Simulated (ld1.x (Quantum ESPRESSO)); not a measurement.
**actinium (Ac), TM: configuration errors across variants**

Ac (Z = 89), norm-conserving Troullier–Martins (Kleinman–Bylander form), made with ld1.x (Quantum ESPRESSO) 7.5 (PBE, scalar-relativistic). Core [Xe] 4f14 5d10, reference 5f0 6s2 6p6 6d1 7s0.5 7p0 (charge +1.5). Waves: 6s (bound): rc 2.20 bohr; 6p (bound): rc 1.75 bohr; 5f (bound, empty): rc 2.15 bohr; 6d (bound): rc 2.80 bohr. Local part: the d channel. Core correction: none.

Occupied shells without a wave of their own: 7s. They enter only through the test configuration that unscreens the potential.

All-electron excitation energies from the reference (eV): (1) 5f0 6s2 6p6 6d1 7s2 7p0 -11.228; (2) 5f0 6s2 6p6 6d1 7s1 7p0 -4.969; (3) 5f0 6s2 6p6 6d1 7s0 7p0 6.281; (4) 5f0 6s2 6p5 6d1 7s2 7p0 13.088; (5) 5f0 6s2 6p6 6d0 7s2 7p1 -9.806; (6) 5f0 6s2 6p6 6d0 7s2 7p0 -6.105.

For the base: The 7s level has no wave, so the channel is fitted at the deeper level alone: the likely source of the large errors.

Tests that are not counted but printed errors over 1 eV. “base”: 5f1 6s2 6p6 6d0 7s2 7p0 (all-electron atom not converged, printed error +373 eV). “all radii scaled by about 0.78 (s 1.72, p 1.38, d 2.20, f 1.68 bohr)”: 5f0 6s2 6p6 6d1 7s2 7p0 (pseudo-atom not self-consistent, printed error -550 eV); 5f0 6s2 6p6 6d0 7s2 7p0 (solver errors, printed error -468 eV); 5 more. “all radii scaled by about 0.91 (s 2.02, p 1.60, d 2.56, f 1.96 bohr)”: 5f1 6s2 6p6 6d0 7s2 7p0 (all-electron atom not converged, printed error +374 eV). “all radii scaled by about 1.10 (s 2.42, p 1.92, d 3.08, f 2.36 bohr)”: 5f1 6s2 6p6 6d0 7s2 7p0 (all-electron atom not converged, printed error +370 eV). “all radii scaled by about 1.20 (s 2.64, p 2.10, d 3.36, f 2.58 bohr)”: 5f1 6s2 6p6 6d0 7s2 7p0 (all-electron atom not converged, printed error +368 eV).

The file “base” misses its own reference levels by 0.6 eV. The file “all radii scaled by about 0.91 (s 2.02, p 1.60, d 2.56, f 1.96 bohr)” misses its own reference levels by 0.4 eV. The file “all radii scaled by about 1.10 (s 2.42, p 1.92, d 3.08, f 2.36 bohr)” misses its own reference levels by 1.0 eV. The file “all radii scaled by about 1.20 (s 2.64, p 2.10, d 3.36, f 2.58 bohr)” misses its own reference levels by 1.3 eV. The file “all radii scaled by about 1.31 (s 2.88, p 2.28, d 3.66, f 2.82 bohr)” misses its own reference levels by 1.5 eV. The file “all radii scaled by about 1.38 (s 3.04, p 2.42, d 3.88, f 2.98 bohr)” misses its own reference levels by 1.5 eV.

Errors AE − PS in meV (a dash: test not solved or not reliable):

```csv
change,(1),(2),(3),(4),(5),(6),bound ghosts
base,+581,+259,-344,+1071,+724,+828,none
"all radii scaled by about 0.78 (s 1.72, p 1.38, d 2.20, f 1.68 bohr)",–,–,–,–,–,–,not determined
"all radii scaled by about 0.91 (s 2.02, p 1.60, d 2.56, f 1.96 bohr)",+415,+186,-251,+781,+523,+597,none
"all radii scaled by about 1.10 (s 2.42, p 1.92, d 3.08, f 2.36 bohr)",+974,+432,-573,+1702,+1197,+1352,none
"all radii scaled by about 1.20 (s 2.64, p 2.10, d 3.36, f 2.58 bohr)",+1258,+555,-736,+2127,+1535,+1720,none
"all radii scaled by about 1.31 (s 2.88, p 2.28, d 3.66, f 2.82 bohr)",+1453,+637,-838,+2389,+1763,+1963,none
"all radii scaled by about 1.38 (s 3.04, p 2.42, d 3.88, f 2.98 bohr)",+1497,+654,-856,+2438,+1813,+2014,none
```

(1) Give the same row for: all radii scaled by about 0.88 (s 1.92, p 1.54, d 2.46, f 1.88 bohr).

Results:

(1) +424, +191, -261, +809, +539, +612; bound ghosts: none. Not counted: 5f1 6s2 6p6 6d0 7s2 7p0 (all-electron atom not converged, printed error +374 eV).

Time and hardware: 8 timed runs behind this needed 4.5 to 11 s of wall time each (median 4.6 s), on one thread (processor not recorded).
